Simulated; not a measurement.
Polarisabilities and homonuclear dispersion coefficients (atomic units). Calculated with a radial shooting solver on a logarithmic mesh with Libxc functionals: scalar-relativistic Kohn-Sham, LDA (Slater exchange, Perdew-Wang correlation), spin-polarised, spherical densities, finite nucleus; open shells are filled with parallel spins first (spin-orbit coupling, left out, can overturn this in heavy ions); Fermi nuclear charge, rms radius of each element as measured or else 0.836 A^(1/3) + 0.57 fm. Response by self-consistent Sternheimer equations with the Hartree and adiabatic LDA kernel, the relativistic mass of each level held fixed and spin-orbit coupling left out. For heavy and open-shell atoms this level of theory can miss by tens of per cent. "Uncoupled" leaves out the induced potential. Quadrupole and octupole values are given only where no p, d or f shell is open.

species       configuration  alpha1 (bohr^3)  alpha1, uncoupled  alpha2 (bohr^5)  alpha3 (bohr^7)     C6    C8  recommended alpha1
Fe+            [Ar] 3d6 4s1            23.45              33.61                -                -  115.8     -                   -
Hg+      [Xe] 4f14 5d10 6s1            18.25              32.94            95.18            905.5  138.5  3461                   -
I2+       [Kr] 4d10 5s2 5p3            13.58              22.64                -                -  94.73     -                   -
Mn+            [Ar] 3d5 4s1            26.26              37.19                -                -  135.1     -                   -
Bi                 [Hg] 6p3            54.92              81.55                -                -  661.2     -            48 +/- 4
Ti             [Ar] 3d2 4s2            95.56              182.1                -                -   1075     -           87 +/- 10
Sn+       [Kr] 4d10 5s2 5p1            25.99              43.76                -                -  199.0     -                   -
Fr+                    [Rn]            20.50              34.85            126.1             1599  211.9  6821                   -
Cl+            [Ne] 3s2 3p4            8.840              13.97                -                -  41.90     -                   -

Recommended values: Schwerdtfeger and Nagle, table of static dipole polarisabilities (2023 update), measured or computed.

Run times: 9 timed runs behind this took 0.57 to 2.2 s of wall time each (median 1.3 s), on one thread (processor not recorded).
